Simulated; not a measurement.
Ideal-gas functions of `F[SiH](F)S` at 298.15 K and 1 bar, from a frequency run at PBE0-D4/def2-TZVP.

Molar mass 100.16 g/mol, point group Cs (symmetry number 1), electronic degeneracy 1, moments of inertia 72.223, 155.113, 203.464 u Å². Harmonic wavenumbers (cm⁻¹, unscaled): 122, 239, 265, 342, 528, 700, 816, 848, 915, 956, 2307, 2700.

Use S(trans) = R[1.5 ln M + 2.5 ln T − 1.1517]; rotational temperatures θ = 24.2544 K / I; S(rot) = R[ln(√π/σ · √(T³/θAθBθC)) + 1.5]; for each mode x = 1.438777 ν̃/T, S = R[x/(eˣ − 1) − ln(1 − e⁻ˣ)] and H = RT x/(eˣ − 1); 1 cm⁻¹ = 0.0119627 kJ/mol; R = 8.31446 J/(mol·K).

**Question.** By hand: the entropy, in J/(mol·K).

**Answer.** Translation 166.3. Rotation: θ = 0.3358, 0.1564, 0.1192 K, giving 109.4. Vibration, mode by mode: 12.84, 7.57, 6.81, 5.03, 2.48, 1.28, 0.81, 0.72, 0.55, 0.47, 0.00, 0.00, in all 38.6. Electronic 0.0. Sum 314.3 J/(mol·K).

**Question.** By hand: H − E and G − E in kJ/mol, counted from the electronic energy.

**Answer.** Zero-point energy ½ × 10738 × 0.0119627 = 64.2; thermal vibration 6.8; translation, rotation and pV give 4 RT = 9.9. H − E = 80.9 kJ/mol, and G − E = 80.9 − 298.15 × 314.3/1000 = -12.8 kJ/mol.

Vibration gives 12 % of the entropy, 12.8 J/(mol·K) of it from the mode under 150 cm⁻¹: soft modes count most, and the harmonic formula is weakest for them. The sum counts one conformer and one mirror image; others add a mixing term.

Wall times of runs on this molecule (6 atoms): PBE0-D4/def2-TZVP relaxation, 19 s; PBE0-D4/def2-TZVP vibrational analysis, 78 s. They ran on 2 threads (processor not recorded). The program was a development build.
